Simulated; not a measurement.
Reactions of C₂H₆F₂OSi (`COC(F)(F)[SiH3]`).

Gas-phase electronic energies from the program, PBE0-D4/def2-TZVP geometries. CBS: MP2 limit from def2 TZ/QZ plus the TZ coupled-cluster correction, frozen cores. This one scheme is used for every species. For Ga outer-core shells are correlated without core-valence functions, which leaves a few kJ/mol of doubt a bond. Scalar relativity is left out up to krypton. One conformer a species, not always the lowest.

Order these by ΔE at CCSD(T)/CBS, lowest first. (Estimate.)
A. `COC(F)(F)[SiH3]` + H₂O → `COC(O)(F)F` + SiH₄
B. `COC(F)(F)[SiH3]` + `OB(Cl)CF` → `FCB(Cl)O[SiH3]` + `COC(F)F`
C. `COC(F)(F)[SiH3]` + `C=NC=N` → `C=N/C=N/[SiH3]` + `COC(F)F`
D. `COC(F)(F)[SiH3]` + `C[O][Ga]([OH])[O]C` → `C[O][Ga]([O]C)[O]C` + `OC(F)(F)[SiH3]`

B (-29.8 kcal/mol), C (-14.9 kcal/mol), A (-0.7 kcal/mol), D (+4.5 kcal/mol).

Largest T1 diagnostic: 0.015, for `C=N/C=N/[SiH3]`.

Wall times of runs on species here: PBE0-D4/def2-TZVP vibrational analysis (8 runs), 0.8 s to 2.6 min each. They ran on 2 to 4 threads of various AMD EPYC, Arm Neoverse and Intel Xeon processors (where recorded), plus one NVIDIA H100 GPU for 2 of the runs. Some shared hosts and GPUs; development build.
